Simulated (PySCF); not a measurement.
H2BO2, charge +1, singlet, at the geometry optimised at the base level (a state made from the parent by changing its charge); HF/cc-pVDZ, frequencies (PySCF).

The PySCF input:
```python
from pyscf import gto, scf
from pyscf.hessian import thermo

mol = gto.M(
    atom='''
O     1.22235766   -0.14967270   -0.21635864
B     0.00000000   -0.00000000    0.00000000
O    -1.22235766    0.14967270    0.21635864
H     1.82937882    0.29661637   -0.80462521
H    -1.82937882   -0.29661637    0.80462521
''',
    basis='cc-pvdz',
    charge=1,
    verbose=3,
)

mf = scf.RHF(mol)
mf.kernel()
hess = mf.Hessian().kernel()
freq = thermo.harmonic_analysis(mf.mol, hess)
print('frequencies / cm-1', freq['freq_wavenumber'].round(1))
th = thermo.thermo(mf, freq['freq_au'], 298.15, 101325)
thermo.dump_thermo(mf.mol, th)
```

**Question.** Predict the main parts of the log of this PySCF run.

**Answer.** 
```
converged SCF energy = -175.3967012953
frequencies / cm-1 [   0. +292.8j  406.9  +0.j   502.   +0.j   681.1  +0.j   709.9  +0.j
 1114.5  +0.j  2158.5  +0.j  4009.1  +0.j  4032.3  +0.j ]
temperature 298.1500 [K]
pressure 101325.00 [Pa]
Rotational constants [GHz] 572.94734 8.80880 8.67542
Symmetry number 2
Zero-point energy (ZPE) 0.03102 [Eh]   81432.005 [J/mol]
                           tot       elec      trans        rot        vib
Entropy [J/mol/K]       241.658      0.000    156.172     75.971      9.515
Cv [J/mol/K]             44.404      0.000     12.472     12.472     19.461
Cp [J/mol/K]             52.719      0.000     20.786     12.472     19.461
Internal energy [J/mol]                      3718.434   3718.434  83475.771
Internal energy [Eh]   -175.36207  -175.39670
Enthalpy [J/mol]                             6197.391   3718.434  83475.771
Enthalpy [Eh]          -175.36113
Gibbs free energy [J/mol]                  -40365.429 -18932.187  80638.838
Gibbs free energy [Eh] -175.38857
```
